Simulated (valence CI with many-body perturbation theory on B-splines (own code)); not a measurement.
E1 line list for Sg⁹²⁺

Level of theory: valence CI with perturbative core correlation (CI+MBPT): four valence electrons over a frozen Dirac-Fock core [Ne], radial functions for each j: 11 s, 11 p, 9 d, 7 f, 5 g, 2 h, 1 i, with the one-electron correlation potential Σ1 (screened to all orders), the two-electron term Σ2, the three-electron term Σ3, Breit, model QED; selected single and double excitations, second order for the rest (own B-spline code, finite nucleus).

No measured spectrum was set against this ion. As an estimate, large intervals hold to a few tenths of a per cent, small ones and those within an open d or f shell to about a per cent.

Lines 51 to 100 of 274 in falling wavelength, among levels below 5696.0 eV, chosen from the strongest by gf and those to the six lowest levels. Wavelengths and rates use the calculated energies. Electric multipoles are in the length gauge, E1 and E2 with the static RPA response of the core. Weak lines are less certain than strong ones. Lines between different terms over intervals too small for the method are left out, as are lines whose strength nearly cancels. The highest levels of a list are the least certain.

Levels are named by their leading jj configuration (3d3/2^4 stands for four electrons in 3d with j = 3/2), which in mixed levels can hold well under half, so a name can repeat and another be missing. Letters in brackets count levels of one name in rising energy.

| λ vac (Å) | Upper | Lower | A (s⁻¹) | S (a.u.) with core polarisation | S without |
| --- | --- | --- | --- | --- | --- |
| 35.66 | (3s^2 3p1/2 3d3/2) J=2 | (3s^2 3p1/2 3p3/2) J=1 | 2.04e+06 | 2.28e-07 | 2.08e-07 |
| 35.56 | (3p1/2^2 3p3/2 3d3/2) J=2 | (3s 3p1/2 3p3/2 3d3/2) J=2 [b] | 4.51e+10 | 5.01e-03 | 5.06e-03 |
| 35.53 | (3s 3p1/2 3d3/2^2) J=3 | (3s 3p1/2 3p3/2 3d3/2) J=4 | 9.87e+10 | 1.53e-02 | 1.55e-02 |
| 35.47 | (3s 3p1/2 3p3/2 3d3/2) J=2 [e] | (3s^2 3p3/2 3d3/2) J=3 | 6.16e+10 | 6.79e-03 | 6.86e-03 |
| 35.37 | (3s 3p1/2 3p3/2 3d3/2) J=2 [b] | (3s 3p1/2 3p3/2^2) J=3 | 1.56e+11 | 1.70e-02 | 1.72e-02 |
| 34.81 | (3s 3p1/2^2 3d3/2) J=1 | (3s 3p1/2^2 3p3/2) J=2 | 1.94e+10 | 1.21e-03 | 1.22e-03 |
| 34.75 | (3p1/2^2 3p3/2 3d3/2) J=1 | (3s 3p1/2 3p3/2 3d3/2) J=2 [b] | 1.70e+11 | 1.06e-02 | 1.07e-02 |
| 33.60 | (3s 3p1/2^2 3d3/2) J=2 | (3s 3p1/2^2 3p3/2) J=2 | 1.55e+10 | 1.45e-03 | 1.47e-03 |
| 32.70 | (3p1/2^2 3p3/2 3d3/2) J=3 | (3s 3p1/2 3p3/2 3d3/2) J=4 | 8.52e+10 | 1.03e-02 | 1.04e-02 |
| 32.62 | (3p1/2^2 3p3/2 3d3/2) J=2 | (3s 3p1/2 3p3/2 3d3/2) J=3 [a] | 7.52e+10 | 6.44e-03 | 6.51e-03 |
| 29.34 | (3s^2 3p1/2 3d3/2) J=1 | (3s^2 3p1/2 3p3/2) J=2 | 3.01e+10 | 1.12e-03 | 1.14e-03 |
| 28.49 | (3s^2 3p1/2 3d3/2) J=1 | (3s^2 3p1/2 3p3/2) J=1 | 2.03e+09 | 6.96e-05 | 6.98e-05 |
| 17.82 | (3s 3p1/2 3p3/2 3d5/2) J=2 [b] | (3s^2 3p3/2 3d3/2) J=2 | 1.89e+11 | 2.64e-03 | 2.66e-03 |
| 17.57 | (3s 3p1/2^2 3d5/2) J=2 | (3s^2 3p1/2 3d3/2) J=1 | 3.46e+11 | 4.64e-03 | 4.67e-03 |
| 17.36 | (3s 3p1/2 3p3/2 3d5/2) J=4 [b] | (3s^2 3p3/2 3d3/2) J=3 | 1.65e+11 | 3.84e-03 | 3.87e-03 |
| 16.97 | (3s 3p1/2 3p3/2 3d5/2) J=4 [c] | (3s^2 3p3/2 3d3/2) J=3 | 7.76e+10 | 1.68e-03 | 1.70e-03 |
| 16.95 | (3s 3p1/2 3p3/2 3d5/2) J=3 [d] | (3s^2 3p3/2 3d3/2) J=2 | 1.19e+11 | 2.01e-03 | 2.02e-03 |
| 16.80 | (3s 3p1/2 3p3/2 3d5/2) J=1 [a] | (3s 3p1/2 3p3/2^2) J=1 [b] | 2.99e+11 | 2.10e-03 | 2.11e-03 |
| 16.39 | (3s 3p1/2 3p3/2 3d5/2) J=3 [d] | (3s^2 3p3/2 3d3/2) J=3 | 1.02e+11 | 1.56e-03 | 1.57e-03 |
| 16.29 | (3s 3p1/2 3p3/2 3d5/2) J=1 [b] | (3s 3p1/2 3p3/2^2) J=1 [b] | 2.44e+11 | 1.56e-03 | 1.58e-03 |
| 16.12 | (3s 3p1/2^2 3d5/2) J=3 | (3s^2 3p1/2 3d3/2) J=2 | 5.27e+10 | 7.64e-04 | 7.70e-04 |
| 15.92 | (3s 3p1/2 3p3/2 3d5/2) J=2 [b] | (3s 3p1/2 3p3/2^2) J=2 [b] | 6.28e+11 | 6.26e-03 | 6.31e-03 |
| 15.83 | (3s 3p1/2 3p3/2 3d5/2) J=1 [c] | (3s 3p1/2 3p3/2^2) J=1 [b] | 7.53e+11 | 4.42e-03 | 4.46e-03 |
| 15.79 | (3s^2 3d3/2 3d5/2) J=3 | (3s^2 3p3/2 3d3/2) J=2 | 2.09e+12 | 2.85e-02 | 2.87e-02 |
| 15.78 | (3s^2 3p3/2 3d5/2) J=2 | (3s^2 3p3/2^2) J=2 | 1.48e+12 | 1.43e-02 | 1.44e-02 |
| 15.77 | (3s 3p1/2 3p3/2 3d5/2) J=3 [c] | (3s 3p1/2 3p3/2^2) J=2 [b] | 4.62e+11 | 6.26e-03 | 6.31e-03 |
| 15.76 | (3s 3p1/2 3p3/2 3d5/2) J=0 | (3s 3p1/2 3p3/2^2) J=1 [b] | 2.25e+12 | 4.35e-03 | 4.39e-03 |
| 15.71 | (3s 3p1/2 3p3/2 3d5/2) J=1 [a] | (3s 3p1/2 3p3/2^2) J=0 | 6.28e+11 | 3.61e-03 | 3.64e-03 |
| 15.66 | (3s^2 3p1/2 3d5/2) J=2 | (3s^2 3p1/2 3p3/2) J=2 | 2.82e+11 | 2.68e-03 | 2.70e-03 |
| 15.63 | (3s 3p1/2^2 3d5/2) J=2 | (3s^2 3p1/2 3d3/2) J=2 | 3.17e+09 | 2.99e-05 | 3.01e-05 |
| 15.62 | (3s 3p1/2 3p3/2 3d5/2) J=3 [b] | (3s 3p1/2 3p3/2^2) J=3 | 1.54e+12 | 2.03e-02 | 2.05e-02 |
| 15.59 | (3s 3p1/2 3p3/2 3d5/2) J=2 [a] | (3s 3p1/2 3p3/2^2) J=2 [a] | 1.44e+12 | 1.35e-02 | 1.36e-02 |
| 15.57 | (3s^2 3p1/2 3d5/2) J=3 | (3s^2 3p1/2 3p3/2) J=2 | 2.03e+12 | 2.65e-02 | 2.67e-02 |
| 15.55 | (3s 3p1/2^2 3d5/2) J=2 | (3s 3p1/2^2 3p3/2) J=1 | 1.37e+12 | 1.27e-02 | 1.28e-02 |
| 15.52 | (3s^2 3d3/2 3d5/2) J=2 | (3s^2 3p3/2 3d3/2) J=2 | 8.73e+11 | 8.06e-03 | 8.13e-03 |
| 15.48 | (3s 3p1/2 3p3/2 3d5/2) J=2 [d] | (3s 3p1/2 3p3/2^2) J=1 [b] | 2.56e+12 | 2.34e-02 | 2.36e-02 |
| 15.47 | (3s^2 3p3/2 3d5/2) J=1 | (3s^2 3p3/2^2) J=0 | 2.29e+12 | 1.26e-02 | 1.27e-02 |
| 15.47 | (3s 3p1/2 3p3/2 3d5/2) J=4 [b] | (3s 3p1/2 3p3/2^2) J=3 | 1.26e+12 | 2.07e-02 | 2.08e-02 |
| 15.46 | (3s^2 3d3/2 3d5/2) J=2 | (3s^2 3p3/2 3d3/2) J=1 | 1.60e+12 | 1.46e-02 | 1.47e-02 |
| 15.42 | (3s^2 3p1/2 3d5/2) J=2 | (3s^2 3p1/2 3p3/2) J=1 | 2.16e+12 | 1.95e-02 | 1.97e-02 |
| 15.39 | (3s 3p1/2^2 3d5/2) J=3 | (3s 3p1/2^2 3p3/2) J=2 | 1.91e+12 | 2.41e-02 | 2.42e-02 |
| 15.39 | (3s 3p1/2 3p3/2 3d5/2) J=2 [c] | (3s 3p1/2 3p3/2^2) J=1 [a] | 2.18e+12 | 1.96e-02 | 1.97e-02 |
| 15.35 | (3s 3p1/2 3p3/2 3d5/2) J=2 [b] | (3s 3p1/2 3p3/2^2) J=3 | 4.50e+11 | 4.01e-03 | 4.05e-03 |
| 15.33 | (3s^2 3d3/2 3d5/2) J=1 | (3s^2 3p3/2 3d3/2) J=1 | 1.08e+12 | 5.78e-03 | 5.83e-03 |
| 15.32 | (3s 3p1/2 3p3/2 3d5/2) J=1 [c] | (3s 3p1/2 3p3/2^2) J=1 [a] | 1.42e+12 | 7.55e-03 | 7.61e-03 |
| 15.32 | (3s 3p1/2 3p3/2 3d5/2) J=3 [a] | (3s 3p1/2 3p3/2^2) J=2 [a] | 2.96e+12 | 3.67e-02 | 3.70e-02 |
| 15.32 | (3s^2 3d3/2 3d5/2) J=1 | (3s^2 3p3/2 3d3/2) J=0 | 1.18e+12 | 6.26e-03 | 6.31e-03 |
| 15.30 | (3s^2 3d3/2 3d5/2) J=3 | (3s^2 3p3/2 3d3/2) J=3 | 2.58e+11 | 3.20e-03 | 3.23e-03 |
| 15.28 | (3s 3p1/2 3p3/2 3d5/2) J=2 [c] | (3s 3p1/2 3p3/2^2) J=2 [b] | 7.36e+11 | 6.48e-03 | 6.53e-03 |
| 15.27 | (3s 3p1/2 3p3/2 3d5/2) J=1 [b] | (3s 3p1/2 3p3/2^2) J=0 | 1.34e+12 | 7.03e-03 | 7.09e-03 |

The calculation behind this took 3.4 min of wall time on one thread of Arm Neoverse V1. The host was shared with other jobs.
